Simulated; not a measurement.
The numbers below are computed, except where a source is named.
Mg8+, configuration [He] 2s2. Level of theory: non-relativistic Kohn-Sham, PBEsol, spin-unpolarised, spherical densities, point nucleus (a radial shooting solver on a logarithmic mesh with Libxc functionals).

Local quantities along the radius. ELF = 1/(1 + alpha^2) is the electron localisation function; alpha = (tau - tau_W)/tau_unif compares the Pauli kinetic energy density with that of the uniform gas.

```
   r/bohr * ELF (the largest magnitude, 1, reaches the edge; | marks zero)
 0.004173 |                                                      *
 0.005221 |                                                      *
 0.006479 |                                                      *
 0.008106 |                                                      *
  0.01006 |                                                      *
  0.01259 |                                                      *
  0.01575 |                                                      *
  0.01954 |                                                      *
  0.02445 |                                                      *
  0.03059 |                                                      *
  0.03796 |                                                      *
   0.0475 |                                                      *
  0.05895 |                                                      *
  0.07375 |                                                      *
  0.09226 |                                                      *
   0.1145 |                                                      *
   0.1433 |                                                     *
   0.1792 |                                    *
   0.2224 |     *
   0.2783 | *
   0.3454 |         *
   0.4321 |                                                *
   0.5406 |                                                      *
   0.6709 |                                                      *
   0.8394 |                                                      *
    1.042 |                                                      *
    1.303 |                                                      *
     1.63 |                                                      *
    2.024 |                                                      *
```

On this mesh the ELF has minima near r = 0.28 bohr, which separate the shells.

Cost: the run behind this took 0.03 s of wall time on one thread of Arm Neoverse V2. The host was shared with other jobs.
